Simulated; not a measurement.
Task: Ra56+, configuration [Ar] 3d10 4s2 4p2 (the NIST ground configuration). All-electron calculation, scalar-relativistic Kohn-Sham, SCAN, spin-polarised, spherical densities, finite nucleus; open shells are filled with parallel spins first (spin-orbit coupling, left out, can overturn this in heavy ions); meta-GGA in the generalised Kohn-Sham scheme; Fermi nuclear charge, rms radius 5.7211 fm. Program: a radial shooting solver on a logarithmic mesh with Libxc functionals. Some entries of the table are withheld. Estimate them.

orbital,occ.,eigenvalue (hartree),r(max) (bohr),<r> (bohr)
1s up,1,-3949.574,0.008783,0.01456
1s down,1,-3949.466,0.008783,0.01456
2s up,1,-822.5558,0.05158,0.06108
2s down,1,-822.4920,0.05158,0.06108
2p up,3,-711.8307,0.04358,0.05626
2p down,3,-711.7301,0.04359,0.05626
3s up,1,-287.0840,0.1445,0.1551
3s down,1,-287.0001,0.1445,0.1551
3p up,3,-255.5020,0.1457,0.1574
3p down,3,-255.3928,0.1457,0.1574
3d up,5,-227.3305,0.1185,0.1423
3d down,5,-227.2008,0.1185,0.1422
4s up,1,-140.0805,0.3048,0.3075
4s down,1,-139.3568,0.3042,0.3073
4p up,2,(1),0.3165,0.3184

Result: 
(1) 4p up eigenvalue (hartree): -128.1483

The run behind this took 1.4 s of wall time on one thread (processor not recorded).
